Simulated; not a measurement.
The cluster GeC₅, 6 atoms. Hardware: 4 threads of Arm Neoverse V2 on a shared host.

Correlated methods freeze 14 core orbitals; core or outer-core shells of Ge are correlated, in sets that lack core-valence functions.

Question: How many basis functions does each of these runs have, and roughly what does it cost? CCSD(T)/def2-TZVPP, charge 0 singlet, energy, from earlier orbitals; PBE-D4/def2-SVP, charge 0 singlet, energy, from earlier orbitals; BLYP-D4/def2-TZVP, charge 0 singlet, energy, from earlier orbitals; PBE-D4/def2-TZVP, charge 0 singlet, energy and forces, from earlier orbitals; CAM-B3LYP-D4/def2-TZVP, charge 0 singlet, energy, from earlier orbitals; PBE0-D4/def2-SVP, charge 0 singlet, energy, from earlier orbitals; B2PLYP/def2-TZVP, charge 0 singlet, energy, from earlier orbitals; MP2/def2-TZVP, charge 0 singlet, energy, from earlier orbitals; r2SCAN-D4/def2-TZVP, charge 0 singlet, energy, from earlier orbitals; PBE0-D4/def2-TZVP, charge 0 singlet, energy, from earlier orbitals; PBE-D4/def2-SVP, charge 0 singlet, relaxation, 21 steps.

Answer: Other jobs shared the machine, so times can vary by a factor of up to 3. A dash marks memory too small to be measured apart from the calling script's.

```
                                                                         run  functions  fitting or Cholesky vectors  wall time  peak host memory (GiB)
            PBE-D4/def2-SVP, charge 0 singlet, energy, from earlier orbitals        102                         1141     0.85 s                       –
           PBE0-D4/def2-SVP, charge 0 singlet, energy, from earlier orbitals        102                         1044      1.1 s                       –
          BLYP-D4/def2-TZVP, charge 0 singlet, energy, from earlier orbitals        203                         1258      1.8 s                       –
PBE-D4/def2-TZVP, charge 0 singlet, energy and forces, from earlier orbitals        203                         1258      2.1 s                       –
     CAM-B3LYP-D4/def2-TZVP, charge 0 singlet, energy, from earlier orbitals        203                         1289        3 s                    0.58
              MP2/def2-TZVP, charge 0 singlet, energy, from earlier orbitals        203                         1308      3.5 s                       –
        r2SCAN-D4/def2-TZVP, charge 0 singlet, energy, from earlier orbitals        203                         1258      3.6 s                       –
          PBE0-D4/def2-TZVP, charge 0 singlet, energy, from earlier orbitals        203                         1301      3.7 s                       –
           B2PLYP/def2-TZVP, charge 0 singlet, energy, from earlier orbitals        203                         1308      4.4 s                       –
                     PBE-D4/def2-SVP, charge 0 singlet, relaxation, 21 steps        102                         1141       14 s                       –
         CCSD(T)/def2-TZVPP, charge 0 singlet, energy, from earlier orbitals        203                         1308       86 s                     2.8
```
